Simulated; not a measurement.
Compare A (`FC1C(F)(F)C1(F)F`) with its isomer B (`FC(F)=CC(F)(F)F`).

Computed with an electronic-structure code on PBE0-D4/def2-TZVP structures; ΔE is electronic, products minus reactants. CBS: MP2 limit from def2 TZ/QZ plus the TZ coupled-cluster correction, frozen cores. DFT in def2-TZVPP. B3LYP here is the variant with VWN-RPA as its local correlation; programs differ in this.

Which is lower in electronic energy at CCSD(T)/CBS, and by how much? (Estimate.)

Computed: B, by 167.6 kJ/mol.

Give E(B) − E(A) in kJ/mol with HF/def2-TZVPP, CCSD/def2-TZVPP, LDA (SPW92), B3LYP, B2PLYP, r2SCAN-D4, MP2/def2-TZVPP. (Estimate.)

Computed: HF/def2-TZVPP -178.8, CCSD/def2-TZVPP -167.8, LDA (SPW92) -155.6, B3LYP -169.2, B2PLYP -172.0, r2SCAN-D4 -169.2, MP2/def2-TZVPP -171.9. None reverses the order clearly.

Does the order hold for the free energy at 298.15 K (harmonic terms from PBE0-D4)? (Best estimate.)

Computed: Yes: G(B) − G(A) = -171.4 kJ/mol. Modes under 60 cm⁻¹, often nearly free rotors, make the harmonic entropy too high.

Largest T1 diagnostic: 0.013.

In def2-TZVPP, CCSD(T) changes the Hartree–Fock value by +9.3 kJ/mol (the triples alone add −1.7 kJ/mol) and MP2 changes it by +6.9 kJ/mol. Leaving LDA and LC-ωPBE aside and taking each functional with its dispersion term where it has one, the values, not all of them listed here, spread over 18.6 kJ/mol, from B2PLYP to ωB97X-V.

Wall times of runs on species here (9 atoms): LC-wPBE/def2-TZVPP single point (2 runs), 2.8 to 2.9 s each; r2SCAN-D4/def2-TZVPP single point (2 runs), 5.5 s each; PBE0-D4/def2-TZVP relaxation (2 runs), 28 to 32 s each; CCSD(T)/def2-TZVPP single point (2 runs), 8.5 to 8.6 min each. They ran on 4 threads of Arm Neoverse V1. The hosts were shared, and the program was a development build.
